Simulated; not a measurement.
The input (input.yaml):

```yaml
crystal:
  periodic: [false, false, false]
  atoms:
    - { symbol: Ga, position_ang: [0.0, 0.0, 0.0] }
    - { symbol: Cl, position_ang: [0.0, 0.0, 2.59] }
    - { symbol: H, position_ang: [1.3596, 0.0, -0.785] }
    - { symbol: H, position_ang: [-1.3596, 0.0, -0.785] }
    - { symbol: H, position_ang: [0.0782, -1.7729, 0.5897] }
    - { symbol: H, position_ang: [0.0665, -1.5088, 1.5637] }
basis:
  gaussian: { orbitals: def2-SVP }
hamiltonian:
  xc: pbe0
relax:
  f_tol: 0.15
  max_steps: 25
  restrain:
    - { distance: [0, 4], at: 1.57, k: 30.0 }
    - { distance: [5, 1], at: 1.37, k: 30.0 }
    - { distance: [0, 1], at: 3.44, k: 30.0 }
    - { distance: [5, 4], at: 1.86, k: 30.0 }
```

Run as:

```bash
$ dft run input.yaml --threads 1 --pin off --max-ram 2048MiB --backend cpu --events-out ev --progress --plain --runs-dir out
```

Hardware: 1 thread of Arm Neoverse V2, with other jobs on the host.

Question: Roughly how long does this run take, and how much memory?

Answer: 13 s, with a peak of 0.14 GiB, for 7 ionic steps.
